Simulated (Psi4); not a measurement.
H4BFS, singlet, at a GFN2-xTB geometry. Base run: CCSD(T)/cc-pVDZ (Psi4).

Psi4 was given this input:
```
memory 2 GB

molecule mol {
0 1
B    -0.553182   -0.561379   -0.853216
H    -0.354585   -1.718064   -0.734122
H    -1.652578   -0.140758   -0.930367
F     0.368472    0.106054   -1.584724
S     0.004068    0.147206    1.156250
H     1.303002   -0.059819    0.938338
H     0.088730    1.415750    0.754751
}

set {
  basis cc-pvdz
  reference rhf
  freeze_core true
}

energy('ccsd(t)')
print_variables()
```

Each row names what was changed in the base input (with any setting that the change needs).

```
change                ΔE vs base (kcal/mol)  MP2 correlation (Eh)  basis functions  core-seconds (rough)
--------------------  ---------------------  --------------------  ---------------  --------------------
base                                  0.000              -0.43189               66                    20
method = fno-ccsd(t)                  0.000              -0.43189               66                    20
method = ccsd                           ___              -0.43189               66                    10
method = mp3                            ___              -0.43179               66                     4
method = dlpno-mp2                    30.14              -0.43174               66                     5
method = mp4                          0.248              -0.43189               66                    10
method = qcisd(t)                    -0.230              -0.43189               66                    20
method = mp2                          30.11              -0.43179               66                     3
```

Problem. Some entries are withheld; supply them.

Solution. 
- method = ccsd, ΔE vs base (kcal/mol): 6.14
- method = mp3, ΔE vs base (kcal/mol): 11.03
